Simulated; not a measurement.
Reactions of C2H9OPSi (`CC[SiH2]PO`).

Gas-phase electronic energies from the program, PBE0-D4/def2-TZVP geometries. CCSD(T)/CBS is the MP2 limit (def2-TZVPP, def2-QZVPP) plus CCSD(T) − MP2 in def2-TZVPP, frozen cores. This one scheme is used for every species. Functionals use def2-TZVPP. def2 core potentials past Kr. For Cd, Sb, Se outer-core shells are correlated without core-valence functions, which leaves a few kJ/mol of doubt a bond. Scalar relativity is left out up to krypton. One conformer a species, not always the lowest.

| reaction | CCSD(T)/CBS(def2) (eV) |
| --- | --- |
| `CC[SiH2]PO` + stibine → `O[PH][SbH2]` + `CC[SiH3]` | -0.20 |
| `CC[SiH2]PO` + `[OH][Cd][F]` → `O[SiH2]PO` + `C[CH2][Cd][F]` | -0.80 |
| `CC[SiH2]PO` + `C=N` → `C=NCC` + `OP[SiH3]` | 0.45 |
| `CC[SiH2]PO` + `[SiH3][SeH]` → `OP[SiH2][SeH]` + `CC[SiH3]` | ? |
| `CC[SiH2]PO` + `OBF` → `CCOBF` + `OP[SiH3]` | 0.80 |

(1) Fill in the missing values. (Estimate.)

Largest T1 diagnostic: 0.017, for `[OH][Cd][F]`.

## Answers

(1) The program gave: `CC[SiH2]PO` + `[SiH3][SeH]` → `OP[SiH2][SeH]` + `CC[SiH3]`: 0.00 eV.

Wall-clock times of runs on species here (4 to 14 atoms): PBE0-D4/def2-TZVPP single point (14 runs), 0.35 to 13 s each; CCSD(T)/def2-TZVPP single point (14 runs), 2.5 s to 11 min each. They ran on 2 to 4 threads of various AMD EPYC, Arm Neoverse and Intel Xeon processors (where recorded). Some hosts were shared, and the program was a development build.
